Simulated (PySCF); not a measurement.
A species of formula C5H6F2 has this rotational fingerprint, computed with PBE0-D3(BJ)/def2-SVP geometry optimisation, gas phase in PySCF:

* Rotational constants: A = 4698, B = 1767, C = 1568 MHz
* Dipole components: |μa| = 0.00 D, |μb| = 0.00 D, |μc| = 1.79 D
* Inertial defect: -71.29 u·Å²
* κ: -0.87

Question: Which structure is it? (One computed conformer of each.)
A. `[CH2:1]=[C:2]=[CH:3][C:4]([CH3:5])([F:6])[F:7]` with C2–C3–C4–C5 115°
B. `[F:1][CH2:2][C@@:3]12[CH2:4][C@@H:5]1[C@@H:6]2[F:7]` with F1–C2–C3–C4 -132°
C. `[CH2:1]=[C:2]([F:3])[CH2:4][C:5](=[CH2:6])[F:7]` with C1–C2–C4–C5 121°, C2–C4–C5–C6 121°
D. `[CH2:1]=[CH:2][C:3](=[CH2:4])[CH:5]([F:6])[F:7]` with C1–C2–C3–C4 -175°, C2–C3–C5–F6 179°

Answer: C. It is C=C(F)CC(=C)F, an asymmetric top, point group C2. The candidates at the same level (rigid rotor, commonest isotopes):

| SMILES | A (MHz) | B (MHz) | C (MHz) | μa (D) | μb (D) | μc (D) | Δ (u·Å²) | point group | rotor |
| --- | --- | --- | --- | --- | --- | --- | --- | --- | --- |
| FC[C@@]12C[C@@H]1[C@@H]2F | 4686 | 1989 | 1670 | 1.22 | 1.65 | 0.08 | -59.38 | C1 | asymmetric top |
| C=C(F)CC(=C)F | 4698 | 1767 | 1568 | 0.00 | 0.00 | 1.79 | -71.29 | C2 | asymmetric top |
| C=CC(=C)C(F)F | 3841 | 2320 | 1556 | 1.37 | 0.99 | 0.90 | -24.51 | C1 | asymmetric top |
| C=C=CC(C)(F)F | 4978 | 1634 | 1629 | 0.84 | 0.03 | 1.95 | -100.55 | C1 | – |

`C=C=CC(C)(F)F` has B 7 % too low; `C=CC(=C)C(F)F` has B 31 % too high; `FC[C@@]12C[C@@H]1[C@@H]2F` has B 13 % too high. In the right answer the symmetry axis of this C2 structure is c, so μa and μb vanish by symmetry. No structure here is proved a minimum.

Run times: 4 timed runs behind this (PBE0-D3(BJ)/def2-SVP geometry optimisation; inputs of 13 atoms) took 39 s to 1.8 min of wall time each, on one thread of various Arm Neoverse processors. The hosts were shared with other jobs.
